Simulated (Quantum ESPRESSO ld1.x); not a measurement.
Rn+, 85 electrons, occupied as [Hg] 6p5. Method: Dirac Kohn-Sham, BLYP, spin-unpolarised, spherical densities, point nucleus; open shells are shared between the two j in proportion to 2j + 1; computed with ld1.x of Quantum ESPRESSO 7.5.

Radial electron density D(r) = 4 pi r^2 rho(r):

```
   r/bohr * D(r) (the largest magnitude, 164, reaches the edge; | marks zero)
 0.003081 |                     *
 0.004176 |                            *
 0.005615 |                                   *
  0.00761 |                                         *
  0.01031 |                                          *
  0.01398 |                                        *
  0.01879 |                                     *
  0.02547 |                                        *
  0.03452 |                                                 *
  0.04678 |                                                      *
   0.0634 |                                                *
  0.08523 |                                           *
   0.1155 |                                                  *
   0.1566 |                                              *
   0.2122 |                               *
   0.2853 |                                  *
   0.3866 |                               *
    0.524 |                *
   0.7101 |          *
   0.9624 |       *
    1.294 |   *
    1.754 | *
    2.377 |*
    3.221 *
     4.33 *
    5.869 *
    7.954 *
```

D(r) has 4 maxima, at r = 0.00991, 0.0464, 0.128, 0.327 bohr, and minima at 0.0199, 0.0819, 0.232 bohr, inside which lie 2.05, 10.96, 30.08 electrons.

Timing: the calculation behind this needed 0.99 s of wall time on one thread (processor not recorded).
